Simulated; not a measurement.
The gradient vanishes at this geometry of [BFH]+.

```xyz
3

B     -0.0119    -0.0004    -0.0003
F      1.1995     0.0428     0.0305
H     -1.1876    -0.0424    -0.0302
```
Charge +1, spin multiplicity 1.

Question: Minimum or saddle, according to r2SCANh/def2-TZVP, unrestricted?

Answer: Minimum. Harmonic wavenumbers (cm⁻¹): 741, 741, 1652, 2863. No other multiplicity that converged ends lower. At this point <S²> = 0.00.
